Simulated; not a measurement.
Wavefunction ladder for C$_{3}$H$_{4}$Se$_{2}$, SMILES `C=CC(=[Se])[SeH]`

Cartesian coordinates in Å:
```
C -0.356 -1.305 -0.825
C -0.272 -0.347 0.096
C 0.556 0.845 -0.045
Se 1.591 1.244 -1.438
Se 0.527 2.069 1.376
H 0.208 -1.233 -1.750
H -0.988 -2.171 -0.669
H -0.846 -0.441 1.013
H -0.419 1.338 2.242
```

Total charge 0; spin multiplicity 1. Correlated methods include outer-core shells of Se, which these sets cover unevenly. Scalar relativity is left out up to krypton. Geometry: relaxed with PBE0-D4/def2-TZVP. It is one conformer, not always the lowest. Frozen core, restricted reference.

```json
{"basis": "def2-SVP", "HF (Eh)": "-4914.88052", "MP2 corr.": "-0.86979"}
{"basis": "def2-TZVPP", "HF (Eh)": "-4915.60555", "MP2 corr.": "-1.02705"}
{"basis": "def2-QZVPP", "HF (Eh)": "-4915.70511", "MP2 corr.": "-1.66330"}
```

Task: Estimate the CCSD correlation energy and the (T) correction in each basis where they were run (hartree).

Result: 
```tsv
basis	CCSD corr.	(T)
def2-SVP	-0.89460	-0.03509
def2-TZVPP	-1.04614	-0.05183
```

Wall-clock times of runs on this molecule (9 atoms): PBE0-D4/def2-SVP single point, 2.1 s; PBE0-D4/def2-QZVPP single point, 14 s; MP2/def2-QZVPP single point, 48 s; PBE0-D4/def2-TZVP vibrational analysis, 3.8 min. They ran on 4 threads of Intel Xeon Platinum 8259CL. The hosts were shared with other jobs. The program was a development build.
